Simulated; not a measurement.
Consider the isomerisation: `CS[SiH2]O[SiH3]` → `C[SiH](S)O[SiH3]`.

Program: an electronic-structure code. Geometries: PBE0-D4/def2-TZVP. ΔE: electronic, gas phase. CCSD(T)/CBS adds triple-zeta CCSD(T) − MP2 to the extrapolated MP2 energy (def2 sets, frozen cores). Functionals use def2-TZVPP. Each species was taken in one conformer, which may not be the lowest.

(1) Is it downhill or uphill in electronic energy at CCSD(T)/CBS, and by how much? (An estimate is asked.)

(2) What do these levels give: ωB97M-V, B2PLYP, PBE, PBE0, HF/def2-TZVPP, CCSD/CBS(def2)? (Estimate.)

Largest T1 diagnostic among the species: 0.011.

Results:

(1) Computed: Downhill: ΔE = -0.67 eV.

(2) Computed: ωB97M-V -0.69, B2PLYP -0.66, PBE -0.64, PBE0 -0.67, HF/def2-TZVPP -0.65, CCSD/CBS(def2) -0.67 eV.

Wall times of runs on species here: CCSD(T)/def2-TZVPP single point (2 runs), 5.3 to 6.6 min each. They ran on 4 threads of Arm Neoverse V1. Shared hosts; development build.
